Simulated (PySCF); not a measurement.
Predicted microwave data (PySCF 2.14.0, PBE0-D3(BJ)/def2-SVP geometry optimisation, gas phase) for one isomer of C5H15NSi2:

```
Rotational constants : A = 1549, B = 933.2, C = 763.6 MHz
Dipole components    : |μa| = 0.24 D, |μb| = 0.82 D, |μc| = 0.57 D
Inertial defect      : -205.90 u·Å²
κ                    : -0.57
```

Question: Which candidate fits, each taken in the one conformer that was computed?
A. `[CH3:1][CH2:2]/[CH:3]=[CH:4]\[SiH2:5][NH:6][SiH2:7][CH3:8]` with C1–C2–C3–C4 -122°, C3–C4–Si5–N6 145°, C4–Si5–N6–Si7 117°, Si5–N6–Si7–C8 -110°
B. `[CH2:1]=[CH:2][Si@@H:3]([CH2:4][CH2:5][CH3:6])[SiH2:7][NH2:8]` with C1–C2–Si3–C4 -116°, C2–Si3–C4–C5 54°, Si3–C4–C5–C6 61°, C2–Si3–Si7–N8 84°, Si3–Si7–N8–H -43° and 178°
C. `[CH3:1][CH:2]([CH3:3])[N:4]1[SiH2:5][CH2:6][CH2:7][SiH2:8]1` with C1–C2–N4–Si5 95°, C2–N4–Si5–C6 175°, N4–Si5–C6–C7 30°, Si5–C6–C7–Si8 -37°, C6–C7–Si8–N4 30°
D. `[CH3:1][CH2:2][CH2:3][C@@H:4]1[CH2:5][SiH2:6][NH:7][SiH2:8]1` with C1–C2–C3–C4 -178°, C2–C3–C4–C5 -62°, C3–C4–C5–Si6 -164°, C4–C5–Si6–N7 30°, C5–Si6–N7–Si8 -10°, Si6–N7–Si8–C4 -9°

Answer: B. It is C=C[Si@@H](CCC)[SiH2]N, an asymmetric top, point group C1. The candidates at the same level (rigid rotor, commonest isotopes):

```json
{"SMILES": "CCC[C@@H]1C[SiH2]N[SiH2]1", "A (MHz)": "2808", "B (MHz)": "714.1", "C (MHz)": "593.9", "μa (D)": "0.10", "μb (D)": "0.06", "μc (D)": "0.04", "Δ (u·Å²)": "-36.76", "point group": "C1", "rotor": "asymmetric top"}
{"SMILES": "C=C[Si@@H](CCC)[SiH2]N", "A (MHz)": "1549", "B (MHz)": "933.2", "C (MHz)": "763.6", "μa (D)": "0.24", "μb (D)": "0.82", "μc (D)": "0.57", "Δ (u·Å²)": "-205.90", "point group": "C1", "rotor": "asymmetric top"}
{"SMILES": "CC/C=C\\[SiH2]N[SiH2]C", "A (MHz)": "4068", "B (MHz)": "441.9", "C (MHz)": "423.9", "μa (D)": "0.87", "μb (D)": "1.08", "μc (D)": "0.93", "Δ (u·Å²)": "-75.66", "point group": "C1", "rotor": "near-prolate asymmetric top"}
{"SMILES": "CC(C)N1[SiH2]CC[SiH2]1", "A (MHz)": "2193", "B (MHz)": "1064", "C (MHz)": "866.0", "μa (D)": "0.00", "μb (D)": "0.01", "μc (D)": "0.02", "Δ (u·Å²)": "-121.82", "point group": "C1", "rotor": "asymmetric top"}
```

`CC/C=C\[SiH2]N[SiH2]C` has A 163 % too high; `CCC[C@@H]1C[SiH2]N[SiH2]1` has A 81 % too high; `CC(C)N1[SiH2]CC[SiH2]1` has A 42 % too high. No structure here is proved a minimum.

Time and hardware: 4 timed runs behind this (PBE0-D3(BJ)/def2-SVP geometry optimisation; inputs of 23 atoms) needed 2.9 to 6.1 min of wall time each, on one thread of AMD EPYC 9R45 or Arm Neoverse N1 (where recorded). Some hosts were shared with other jobs, which can slow a run.
